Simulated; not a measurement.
Valence configurations of U III (all share [Rn]). Method: Dirac Kohn-Sham, LDA (Slater exchange, Perdew-Wang correlation), spin-unpolarised, spherical densities, finite nucleus; open shells fill j = l - 1/2 first; Fermi nuclear charge, rms radius 5.8571 fm; computed with a radial shooting solver on a logarithmic mesh with Libxc functionals. Energies are relative to 5f4; eigenvalues in eV.

valence,E (eV),e(5f5/2),e(6d3/2),e(7p1/2),e(7s1/2)
5f4,0.000,-13.675,-,-,-
5f3.5 7s0.5,0.032,-15.873,-,-,-15.137
5f2 6d1 7s1,4.227,-21.610,-17.062,-,-16.628
5f3 7p1,4.775,-19.097,-,-12.465,-
5f2 7s2,4.847,-23.408,-,-,-17.456

NIST lists [Rn] 5f4 as the ground configuration; this level of theory agrees among the configurations tried. The energies are those of spherical spin-averaged densities, not of single terms.

Time and hardware: 5 timed runs behind this took 0.25 to 0.27 s of wall time each (median 0.25 s), on one thread (processor not recorded).
